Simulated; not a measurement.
One change: `[CH3][Sc]([F])[Cl]` becomes `[CH3][Sc]([Cl])[Cl]`.

PBE0-D4/def2-TZVP geometries, multiplicity 1.

Scalar relativity is left out up to krypton.

| property | `[CH3][Sc]([F])[Cl]` |
| --- | --- |
| HOMO–LUMO gap (B3LYP/def2-TZVPP) / eV | 4.46 |
| size of the dipole moment (PBE/def2-TZVPP) / D | 1.27 |
| size of the dipole moment (B3LYP/def2-TZVPP) / D | 1.29 |
| HOMO energy (PBE/def2-TZVPP) / eV | -6.29 |
| size of the dipole moment (ωB97M-V/def2-TZVPP) / D | 1.26 |
| LUMO energy (PBE0/def2-TZVPP) / eV | -2.53 |

Question: Give the same properties after the change, and the shifts. (An estimate is asked.)

Answer: Computed: 
```tsv
property	`[CH3][Sc]([Cl])[Cl]`	shift
HOMO–LUMO gap (B3LYP/def2-TZVPP) / eV	4.45	-0.01
size of the dipole moment (PBE/def2-TZVPP) / D	1.37	0.10
size of the dipole moment (B3LYP/def2-TZVPP) / D	1.40	0.11
HOMO energy (PBE/def2-TZVPP) / eV	-6.45	-0.16
size of the dipole moment (ωB97M-V/def2-TZVPP) / D	1.38	0.12
LUMO energy (PBE0/def2-TZVPP) / eV	-2.72	-0.19
```

Dipoles are sizes alone; their direction can turn.

B3LYP here is the variant with VWN-RPA as its local correlation; programs differ in this.

Wall times of runs on species here (7 atoms): PBE0-D4/def2-TZVPP single point (2 runs), 2.7 to 2.8 s each; PBE0-D4/def2-TZVP vibrational analysis (2 runs), 77 to 83 s each. They ran on 4 threads of Arm Neoverse V2 (where recorded). Some hosts were shared, and the program was a development build.
